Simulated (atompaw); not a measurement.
**Before and after: PAW (atompaw) potential for Cf**

```json
{
  "Element": "californium (Cf)",
  "Generator": "atompaw 4.2.0.5",
  "Type": "PAW",
  "Functional": "LDA (PW92)",
  "Relativity": "scalar-relativistic",
  "Frozen core": "[Xe] 4f14 5d10 5f9",
  "Valence charge": "11",
  "Reference configuration": "6s2 6p6 6d1 7s2 7p0",
  "Partial waves": "6s (bound): rc 1.70 bohr; 7s (bound): rc 3.00 bohr; 6p (bound): rc 2.40 bohr; 7p (bound, empty): rc 2.80 bohr; 6d (bound): rc 3.00 bohr; 6d channel at 0.7 Ry: rc 3.00 bohr; 6f channel at 0.3 Ry: rc 3.00 bohr; 6f channel at 1.15 Ry: rc 3.00 bohr",
  "Local potential": "bessel scheme, radius 2.10 bohr",
  "Core correction": "smooth core density matched at 2.80 bohr",
  "Augmentation charge": "sinc compensation charge, radius 2.85 bohr; PAW radius 3.00 bohr; waves and projectors: custom polynom2 7 10 vanderbiltortho"
}
```

All-electron outer shells of the reference configuration (LDA (PW92), scalar-relativistic, ld1.x):

```json
{"shell": "5d", "level (eV)": "-131.64", "outermost node (bohr)": "0.39", "outermost maximum (bohr)": "0.71"}
{"shell": "6s", "level (eV)": "-60.36", "outermost node (bohr)": "0.69", "outermost maximum (bohr)": "1.18"}
{"shell": "6p", "level (eV)": "-27.27", "outermost node (bohr)": "0.79", "outermost maximum (bohr)": "1.42"}
{"shell": "5f", "level (eV)": "-8.43", "outermost node (bohr)": "0.38", "outermost maximum (bohr)": "0.86"}
{"shell": "7s", "level (eV)": "-4.87", "outermost node (bohr)": "1.54", "outermost maximum (bohr)": "3.13"}
{"shell": "6d", "level (eV)": "-1.99", "outermost node (bohr)": "0.94", "outermost maximum (bohr)": "2.20"}
{"shell": "7p", "level (eV)": "-1.17", "outermost node (bohr)": "1.99", "outermost maximum (bohr)": "4.72"}
```

Change: wave 7s (bound): rc 3.00 bohr becomes 7s (bound): rc 1.90 bohr.

Cutoffs: the cutoffs (Ry, on a coarse ladder) from which the occupation-weighted sum of valence levels, in a spherical-Bessel basis at the reference potential, stays within 10 and 1 mRy of its value at 400 Ry; they do not see the model core or the augmentation charge, which bear on the density cutoff.

**Question.** What does the change do?

**Answer.** The potential gets neither clearly harder nor softer (25 Ry and 50 Ry → 25 Ry and 50 Ry); the p channel sets the loose cutoff, while the largest relative change is in s, which becomes softer; the range in which the s phases agree widens (upper end 2.0 → 4.8); neither file shows a bound ghost.

| quantity | base | changed |
| --- | --- | --- |
| cutoff, loose | 25 Ry | 25 Ry |
| cutoff, tight | 50 Ry | 50 Ry |
| loose cutoff by channel (10 mRy a level) | s 12 Ry, p 15 Ry, d 10 Ry | s 10 Ry, p 15 Ry, d 10 Ry |
| bound ghosts | none | none |
| s: phases at 3.01 bohr within 0.05 rad from the reference energy up to (Ry; the scan ends near 5) | 2.0 | 4.8 |
| p: phases at 3.01 bohr within 0.05 rad from the reference energy up to (Ry; the scan ends near 5) | 0.2 | 0.2 |
| d: phases at 3.01 bohr within 0.05 rad from the reference energy up to (Ry; the scan ends near 5) | 2.7 | 2.7 |
| f: phases at 3.01 bohr within 0.05 rad from the reference energy up to (Ry; the scan ends near 5) | 1.8 | 1.8 |
| lowest overlap eigenvalue by channel | s 0.34, p 0.55, d 0.88, f 1.00 | s 0.06, p 0.55, d 0.88, f 1.00 |

 The cutoffs see the waves, projectors and local potential, not the compensation charge or the core.

Of two timed runs behind this, the shorter took 17 s of wall time and the longer 18 s, on one thread (processor not recorded).
